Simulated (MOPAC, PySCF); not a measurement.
The same groups moved round the core (azulene boryl). Isolated molecules, 0 K electronic values unless said otherwise. One relaxed conformer stands for each flexible species; it need not be the lowest. Strings in code marks are SMILES.

Quantity: electronic energy of isomers of C10H9B relative to `Bc1ccc2cccccc1-2`, in kcal/mol. Semi-empirical values (MOPAC) are differences of heats of formation.

Level 1: PBE0-D3(BJ)/def2-TZVP // PBE0-D3(BJ)/def2-SVP (PySCF)
Level 2: PBE/6-31G* // PBE0-D3(BJ)/def2-SVP (PySCF)
Level 3: PM3 // PBE0-D3(BJ)/def2-SVP (MOPAC)
Level 4: PM7 // PBE0-D3(BJ)/def2-SVP (MOPAC)

| species | level 2 | level 3 | level 4 |
|---|---|---|---|
| `Bc1ccc2cccc-2cc1` | 9.21 | 8.43 | 6.11 |
| `Bc1cccc2cccc-2c1` | 5.70 | 4.16 | 3.87 |
| `Bc1cc2cccccc-2c1` | 6.50 | 4.85 | 3.29 |
| `Bc1ccccc2cccc1-2` | 12.2 | 11.4 | 6.45 |

Q: What does level 1 give for each, and how far do the other levels lie from it on average?

A: 
- `Bc1ccc2cccc-2cc1`: 9.23
- `Bc1cccc2cccc-2c1`: 5.76
- `Bc1cc2cccccc-2c1`: 6.48
- `Bc1ccccc2cccc1-2`: 11.9
Mean absolute difference from level 1, which has limits of its own, over these rows (drawn at random from the members that have all these levels): level 2 0.10 kcal/mol, level 3 1.15 kcal/mol, level 4 3.43 kcal/mol.
